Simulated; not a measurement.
## Molecular dynamics of Li

Input:

```yaml
crystal:
  lattice:
    - [7.205315, 0.0, 0.0]
    - [0.0, 7.205315, 0.0]
    - [0.0, 0.0, 7.205315]
  atoms:
    - { symbol: Li, position: [0.0, 0.0, 0.0] }
    - { symbol: Li, position: [0.5, 0.0, 0.0] }
    - { symbol: Li, position: [0.0, 0.5, 0.0] }
    - { symbol: Li, position: [0.0, 0.0, 0.5] }
    - { symbol: Li, position: [0.25, 0.25, 0.25] }
    - { symbol: Li, position: [0.5, 0.5, 0.0] }
    - { symbol: Li, position: [0.5, 0.0, 0.5] }
    - { symbol: Li, position: [0.75, 0.25, 0.25] }
    - { symbol: Li, position: [0.0, 0.5, 0.5] }
    - { symbol: Li, position: [0.25, 0.75, 0.25] }
    - { symbol: Li, position: [0.25, 0.25, 0.75] }
    - { symbol: Li, position: [0.5, 0.5, 0.5] }
    - { symbol: Li, position: [0.75, 0.75, 0.25] }
    - { symbol: Li, position: [0.75, 0.25, 0.75] }
    - { symbol: Li, position: [0.25, 0.75, 0.75] }
    - { symbol: Li, position: [0.75, 0.75, 0.75] }
basis:
  ecutwfc: 420.0
kpoints:
  mp_grid: { grid: [3, 3, 3] }
hamiltonian:
  xc: pbe
  dispersion: d3bj
scf:
  occupations: { method: fermi_dirac, width: 0.16 }
  lower_state_search: "off"
md:
  timestep: 1
  n_steps: 250
  ensemble: nvt_langevin
  temperature: 300.0
  initial_velocities: maxwell_boltzmann
  seed: 878848
  friction: 0.02
  temperature_schedule: [{ n_steps: 250, end_temperature: 1800.0 }]
```

Launched with:

```bash
$ dft run input.yaml --threads 2 --pin off --max-ram 5120MiB --backend cpu --events-out ev --progress --plain --runs-dir out
```

It starts from a structure without forces on its atoms.

Output, in part (step lines):

```
md step     0: t =     0.00 fs  T =   281.2 K (target 300.0 K)  F+E_penalty+E_count = -3277.47981757 eV  E_kin = 0.581670 eV  (6 SCF iters)
md step     1: t =     1.00 fs  T =   269.0 K (target 303.0 K)  F+E_penalty+E_count = -3277.47882408 eV  E_kin = 0.556289 eV  (5 SCF iters)
md step     2: t =     2.00 fs  T =   251.6 K (target 309.0 K)  F+E_penalty+E_count = -3277.47603546 eV  E_kin = 0.520337 eV  (5 SCF iters)
md step     3: t =     3.00 fs  T =   240.7 K (target 315.0 K)  F+E_penalty+E_count = -3277.47161500 eV  E_kin = 0.497735 eV  (5 SCF iters)
md step     4: t =     4.00 fs  T =   249.8 K (target 321.0 K)  F+E_penalty+E_count = -3277.46549313 eV  E_kin = 0.516718 eV  (5 SCF iters)
md step     5: t =     5.00 fs  T =   280.3 K (target 327.0 K)  F+E_penalty+E_count = -3277.45737780 eV  E_kin = 0.579614 eV  (4 SCF iters)
md step     6: t =     6.00 fs  T =   266.3 K (target 333.0 K)  F+E_penalty+E_count = -3277.44739498 eV  E_kin = 0.550770 eV  (4 SCF iters)
md step     7: t =     7.00 fs  T =   250.1 K (target 339.0 K)  F+E_penalty+E_count = -3277.43625770 eV  E_kin = 0.517238 eV  (4 SCF iters)
[... lines left out ...]
md step   249: t =   249.00 fs  T =  1454.7 K (target 1791.0 K)  F+E_penalty+E_count = -3274.82738988 eV  E_kin = 3.008488 eV  (5 SCF iters)
md step   250: t =   250.00 fs  T =  1651.1 K (target 1797.0 K)  F+E_penalty+E_count = -3274.84761224 eV  E_kin = 3.414643 eV  (6 SCF iters)
```

The steps, from the saved trajectory:

```
time (fs)  T (K)  potential energy less start (eV)
      0.0    281                             0.000
      8.0    273                             0.056
     16.0    228                             0.201
     24.0    213                             0.361
     32.0    175                             0.503
     40.0    211                             0.561
     48.0    335                             0.576
     56.0    408                             0.587
     64.0    324                             0.682
     72.0    489                             0.685
     80.0    563                             0.675
     88.0    507                             0.734
     96.0    686                             0.871
    104.0    740                             1.116
    112.0    628                             1.305
    120.0    583                             1.376
    128.0    714                             1.218
    136.0    932                             1.148
    144.0    865                             1.324
    152.0    732                             1.503
    160.0    906                             1.552
    168.0   1196                             1.437
    176.0   1145                             1.449
    184.0   1052                             1.682
    192.0   1298                             2.030
    200.0   1432                             2.444
    208.0   1266                             2.807
    216.0   1764                             2.757
    224.0   1365                             2.775
    232.0   1245                             2.817
    240.0   1084                             2.842
    248.0   1407                             2.671
```

The run went to its last step. The schedule's set-point averaged 1425 K over the second half and the system 1131 K, so it lags behind the ramp. A run of 0.25 ps of so small a system gives no equilibrium averages. Limits of this set-up: coarse k mesh.

Mean squared displacements from the first frame to the last, about the centre of mass: Li 0.50 Å².

Last frame:

```xyz
16
Lattice="7.2053 0.0000 0.0000 0.0000 7.2053 0.0000 0.0000 0.0000 7.2053" Properties=species:S:1:pos:R:3
Li 0.255 -0.600 -0.787
Li 4.370 -0.768 -0.665
Li 0.702 2.854 -0.603
Li 0.280 -0.625 3.050
Li 3.223 1.537 1.163
Li 4.590 3.644 -0.284
Li 2.874 -0.031 3.620
Li 6.581 1.724 2.098
Li 0.668 3.492 3.348
Li 2.368 5.090 1.468
Li 1.363 1.629 4.993
Li 3.874 3.434 2.956
Li 6.089 4.794 1.317
Li 5.224 1.855 4.745
Li 2.231 4.921 5.524
Li 6.574 4.635 4.941
```

Run time: 22 min on 2 CPU threads of a shared host.
